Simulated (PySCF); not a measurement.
Two species compared at the same levels of theory.

First species: Cd(CN)2, C2CdN2 (singlet state).
SMILES: `N#[C][Cd][C]#N`

Second species: NiCpCl(PH3), C₅H₈ClNiP (singlet state).
Bonds: Ni1–C2, Ni1–C3, Ni1–C4, Ni1–C5, Ni1–C6, Ni1–Cl12, Ni1–P13, C2–C3, C2–C6, C3–C4, C4–C5, C5–C6. Hydrogens: H7 on C2; H8 on C3; H9 on C4; H10 on C5; H11 on C6; H14, H15, H16 on P13.

Levels: CAM-B3LYP/def2-SVPD for HOMO energy, LUMO energy, HOMO–LUMO gap and static isotropic polarisability; TDDFT CAM-B3LYP/def2-SVPD for lowest singlet excitation; TDA CAM-B3LYP/def2-SVPD for lowest triplet excitation (Tamm–Dancoff). Geometries: PBE0-D3(BJ)/def2-SVP. Each species is one conformer at its optimised geometry, gas phase (atoms past krypton carry core potentials, spin–orbit coupling is left out); the electronic structure was computed with PySCF and density fitting.

| property | column X | column Y |
| --- | --- | --- |
| HOMO energy | -11.45 eV | -7.15 eV |
| LUMO energy | -1.43 eV | -1.06 eV |
| HOMO–LUMO gap | 10.02 eV | 6.09 eV |
| lowest singlet excitation | 6.39 eV | 1.22 eV |
| lowest triplet excitation (Tamm–Dancoff) | 5.50 eV | 0.46 eV |
| static isotropic polarisability | 52.3 au | 120.1 au |

Task: Which column belongs to which species?

Result: Column X is the first species and column Y the second. The first has 5 atoms and 74 electrons, the second 16 and 98.

Task: How does each property change from the first species to the second?

Result: HOMO energy +4.30 eV; LUMO energy +0.37 eV; HOMO–LUMO gap -3.93 eV; lowest singlet excitation -5.17 eV; lowest triplet excitation (Tamm–Dancoff) -5.04 eV; static isotropic polarisability +67.8 au.

On the first: The polarisability is 7.76 Å³ as a volume (1 au = 0.148185 Å³). The principal polarisabilities are 36.6, 36.6 and 83.8 au; their mean is the isotropic value. Atoms past krypton carry effective core potentials; spin–orbit coupling is left out.

On the second: In wavenumbers S1 is 9900 cm⁻¹ (1 eV = 8065.54 cm⁻¹). 3 of the 15 computed singlets lie in the visible range (750 to 380 nm, 1.65 to 3.26 eV), with an oscillator strength of 0.005 in sum.

Of two timed runs behind this (TDDFT CAM-B3LYP/def2-SVPD; inputs of 5 to 16 atoms), the shorter took 38 s of wall time and the longer 5.2 min, on one thread of Intel Xeon at 2.5 GHz (where recorded). Some hosts were shared, so the times are rough.
